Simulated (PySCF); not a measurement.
A PySCF script (with the pyscf-properties extension) for the NMR shieldings of `[CH3][Ge]([CH3])([CH3])[SiH3]`, C3H12GeSi, on a GFN2-xTB geometry:

```python
import basis_set_exchange as bse
import numpy as np
from pyscf import gto, dft
from pyscf.prop import nmr

atoms = """
C    -0.810761   -1.465286   -1.106419
Ge   -0.039126   -0.005244    0.007244
C    -0.343470   -0.517013    1.907861
C    -1.147132    1.615214   -0.331164
Si    2.244622    0.361188   -0.461589
H    -1.861630   -1.615123   -0.872627
H    -0.734166   -1.232592   -2.165253
H    -0.292772   -2.404943   -0.933612
H     0.004665    0.259927    2.583327
H    -1.401259   -0.677412    2.099579
H     0.183926   -1.434474    2.155204
H    -2.192733    1.421314   -0.106046
H    -1.080947    1.924768   -1.370843
H    -0.821256    2.448680    0.285531
H     2.451073    0.735165   -1.862363
H     3.041934   -0.840093   -0.205053
H     2.792034    1.437954    0.366311
"""
names = dict.fromkeys(["C", "Ge", "Si", "H"], "pcSseg-1")
basis = {el: gto.basis.parse(bse.get_basis(n, elements=[el], fmt="nwchem")) for el, n in names.items()}
mol = gto.M(atom=atoms, basis=basis, charge=0, verbose=0)
mf = dft.RKS(mol, xc="PBE0")
mf.grids.level = 2
mf.grids.alignment = dft.numint.BLKSIZE   # the property module wants whole blocks of grid points
mf.conv_tol = 1e-9
mf.kernel()

calc = nmr.RKS(mf)   # GIAO
C = mf.mo_coeff
Co = C[:, mf.mo_occ > 0]
resp = mf.gen_response(singlet=True, hermi=2)
def vind(x):   # induced exchange potential for any number of trial vectors
    d = np.einsum("pi,xij,qj->xpq", C, 2 * x.reshape(-1, C.shape[1], Co.shape[1]), Co, optimize=True)
    return np.einsum("xpq,pi,qj->xij", resp(d - d.transpose(0, 2, 1)), C, Co, optimize=True).ravel()
mo1, _ = nmr.rhf.solve_mo1(calc, with_cphf=vind)
sigma = calc.kernel(mo1)
for i, s in enumerate(sigma):   # ppm
    print("%2d %-2s %9.2f" % (i, mol.atom_pure_symbol(i), np.trace(s) / 3))
```

**Question.** What are the results?

**Answer.** 
```
 0 C     185.97
 1 Ge   1412.37
 2 C     185.97
 3 C     185.96
 4 Si    459.95
 5 H      31.43
 6 H      31.43
 7 H      31.43
 8 H      31.43
 9 H      31.43
10 H      31.43
11 H      31.43
12 H      31.43
13 H      31.43
14 H      28.30
15 H      28.30
16 H      28.30
```

These numbers come from an equivalent density-fitted implementation of the same equations, which agrees with the script to about 0.01 ppm for H and up to a few tenths of a ppm for heavy atoms, so last digits may differ.

Relativistic effects, spin–orbit coupling among them, are left out; they matter for Ge and for the light atoms bonded to it.

Size and cost of the density-fitted run: 176 basis functions, 45 s wall time on 1 thread of an Arm Neoverse N1, shared host; peak memory 0.84 GiB.
